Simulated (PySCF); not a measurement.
Compound: C4H7As.
Atom-mapped SMILES: `[CH3:1][C:2]#[C:3][CH2:4][AsH2:5]` (hydrogens: H6, H7, H8 on C1; H9, H10 on C4; H11, H12 on As5)

Cartesian coordinates in Å at the GFN2-xTB level; atoms count from 1:
```xyz
12
C4H7As angstrom
C      2.383    0.482    0.007
C      1.025    0.038    0.243
C     -0.093   -0.341    0.455
C     -1.449   -0.774    0.678
As    -2.742    0.008   -0.632
H      2.411    1.173   -0.836
H      2.769    0.989    0.892
H      3.023   -0.373   -0.215
H     -1.512   -1.866    0.602
H     -1.776   -0.489    1.684
H     -1.864   -0.243   -1.823
H     -2.175    1.395   -0.536
```

A PySCF run (density fitting, gas phase, GFN2-xTB geometry) gave HOMO -6.70 eV, LUMO 0.35 eV, dipole 0.95 D and E = -2391.717 Eh.

Task: Which of these levels was it?
A. PBE0/pcSseg-1
B. OPBE/aug-cc-pVDZ
C. PW91/pcseg-1

Result: A. It is PBE0/pcSseg-1. All candidates on this geometry:

```csv
level and settings,kind,basis functions,SCF cycles,E (Eh),HOMO (eV),LUMO (eV),dipole (D)
"OPBE/aug-cc-pVDZ, start guess huckel",GGA,191,14,-2393.0060,-5.55,-0.81,0.97
PW91/pcseg-1,GGA,118,13,-2392.2451,-5.62,-0.52,0.94
PBE0/pcSseg-1,global hybrid,144,12,-2391.7173,-6.70,0.35,0.95
```

The nearest other candidate, by the summed differences of HOMO and LUMO, is PW91/pcseg-1: its HOMO differs by +1.08 eV and its LUMO by -0.87 eV. Cycle counts include a coarse-grid stage where the run had one.

Wall time of the runs with 12 atoms in the input: PBE0/pcSseg-1 indirect spin-spin coupling, 17 s; TDDFT PW91/pcseg-1, 24 s; OPBE/aug-cc-pVDZ NMR shielding, 33 s. They ran on one thread of Arm Neoverse V1. This isn't a like-for-like benchmark. The hosts were shared with other jobs.
